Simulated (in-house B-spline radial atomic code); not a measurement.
Lr30+: 1s1 2s2 2p6 3s2 3p6 3d10 4s2 4p6 4d10 (4f5/2)6 (4f7/2)7 5s2 5p6 5d7 (with a hole in an inner shell)

All numbers are computed (Dirac-Hartree-Fock, average of the jj configuration; Fermi nucleus of rms radius 5.94651 fm) with a B-spline radial code for spherical atoms, not measured.

Screening seen three ways: the hydrogenic charge with the same mean radius, Z_r = [3n² - l(l+1)]/(2<r>), the one with the same energy, Z_e = n√(-2ε), and Slater's rules. Values are occupation-weighted means over j. An effective charge above Z reflects the relativistic contraction of the inner shells.

| shell | electrons | ε (eV) | <r> (bohr) | Z_r | Z_e | Slater |
| --- | --- | --- | --- | --- | --- | --- |
| 1s | 1 | -157150 | 0.01141 | 131.43 | 107.47 | 103.00 |
| 2s | 2 | -31796 | 0.04663 | 128.68 | 96.69 | 99.70 |
| 2p | 6 | -26288 | 0.04477 | 111.69 | 87.91 | 99.70 |
| 3s | 2 | -9105.7 | 0.122 | 110.67 | 77.61 | 92.75 |
| 3p | 6 | -7560.3 | 0.1273 | 98.19 | 70.72 | 92.75 |
| 3d | 10 | -6108.8 | 0.1186 | 88.53 | 63.57 | 82.85 |
| 4s | 2 | -3159.1 | 0.2608 | 92.02 | 60.95 | 76.25 |
| 4p | 6 | -2634 | 0.2813 | 81.77 | 55.65 | 76.25 |
| 4d | 10 | -2085.9 | 0.2922 | 71.87 | 49.53 | 64.85 |
| 4f | 13 | -1599.7 | 0.2782 | 64.69 | 43.37 | 53.80 |
| 5s | 2 | -1361.4 | 0.5081 | 73.80 | 50.02 | 47.20 |
| 5p | 6 | -1167.8 | 0.5548 | 65.79 | 46.32 | 47.20 |
| 5d | 7 | -954.95 | 0.6053 | 56.99 | 41.89 | 34.90 |

The least bound orbital is 5d5/2 at -944.8 eV, and it is also the most diffuse (<r> = 0.6122 bohr). The part-filled 1s shell lies below the filled 5p shell in orbital energy.

For the 1s electron the small component carries 16.7 % of the norm, the zero-frequency Breit interaction raises the level by 288.4 eV, self-energy by 567.9 eV, and vacuum polarisation lowers it by 170.1 eV.

Cost: the calculation behind this needed 0.87 s (wall time) on one thread (processor not recorded).
